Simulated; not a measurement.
The numbers below are computed, except where a source is named.
Ionisation ladder of molybdenum, from Mo XXV to Mo XXXVII. Each ion is in the ground configuration listed by NIST, and IE = E(next ion) - E(this ion). Code: a radial shooting solver on a logarithmic mesh with Libxc functionals. Model: Dirac Kohn-Sham, PBE, spin-unpolarised, spherical densities, finite nucleus; open shells are shared between the two j in proportion to 2j + 1; Fermi nuclear charge, rms radius 4.4091 fm.

\begin{tabular}{lrrrrrrrrr}
species & configuration & E (hartree) & IE, Delta-SCF (eV) & -e(HOMO) (eV) & HOMO & <r> HOMO (bohr) & IE, NIST (eV) & kind & error (eV) \\ \hline
Mo XXV & [Ar] & -3686.11896 & 1274.3 & 1236.3 & 3p3/2 & 0.380 & 1263 & semi-emp. & +11.3 \\
Mo XXVI & [Ne] 3s2 3p5 & -3639.28859 & 1335.1 & 1296.5 & 3p3/2 & 0.376 & 1320 & semi-emp. & +15.5 \\
Mo XXVII & [Ne] 3s2 3p4 & -3590.22386 & 1396.6 & 1357.5 & 3p3/2 & 0.372 & 1385 & semi-emp. & +11.5 \\
Mo XXVIII & [Ne] 3s2 3p3 & -3538.90085 & 1458.6 & 1419.0 & 3p3/2 & 0.369 & 1462 & semi-emp. & -3.4 \\
Mo XXIX & [Ne] 3s2 3p2 & -3485.29858 & 1521.1 & 1481.1 & 3p3/2 & 0.365 & 1537 & semi-emp. & -15.9 \\
Mo XXX & [Ne] 3s2 3p1 & -3429.40021 & 1583.8 & 1543.6 & 3p3/2 & 0.362 & 1587 & semi-emp. & -3.2 \\
Mo XXXI & [Ne] 3s2 & -3371.19489 & 1733.0 & 1703.0 & 3s1/2 & 0.368 & 1730 & semi-emp. & +2.9 \\
Mo XXXII & [Ne] 3s1 & -3307.50676 & 1793.4 & 1763.1 & 3s1/2 & 0.365 & 1790.9 & semi-emp. & +2.5 \\
Mo XXXIII & [Ne] & -3241.60045 & 4299.0 & 4173.7 & 2p3/2 & 0.132 & 4259 & semi-emp. & +40.0 \\
Mo XXXIV & [He] 2s2 2p5 & -3083.61693 & 4476.8 & 4349.5 & 2p3/2 & 0.131 & 4430 & semi-emp. & +46.8 \\
Mo XXXV & [He] 2s2 2p4 & -2919.09629 & 4656.9 & 4527.5 & 2p3/2 & 0.129 & 4618 & semi-emp. & +38.9 \\
Mo XXXVI & [He] 2s2 2p3 & -2747.95835 & 4838.9 & 4707.6 & 2p3/2 & 0.128 & 4800 & semi-emp. & +38.9 \\
Mo XXXVII & [He] 2s2 2p2 & -2570.13260 & 5022.4 & 4889.5 & 2p3/2 & 0.127 & 5084 & semi-emp. & -61.6 \\
\end{tabular}

Reference values: NIST Atomic Spectra Database (exp. = measured, semi-emp. = semi-empirical, theory = theoretical value adopted there). Errors are taken from the NIST values before rounding. The ionisation energy per charge of the ion left behind rises most, in proportion, at Mo XXXIII ([Ne]), from 56.044 to 130.27 eV. Against the entries that are not theoretical the mean signed error is +0.3 % and the largest -1.2 %. Spin polarisation and multiplet splitting are left out, so open shells lie too high by an amount that depends on their filling. Sharing an open shell by 2j + 1 raises it above the true ground level by a part of the spin-orbit splitting, which enters the differences from NIST.

Beside tabulated values, note that spin-unpolarised runs miss the spin-polarisation part of the exchange energy of open shells.

Time and hardware: 14 timed runs behind this took 0.04 to 3.6 s of wall time each (median 0.06 s), on one thread (processor not recorded).
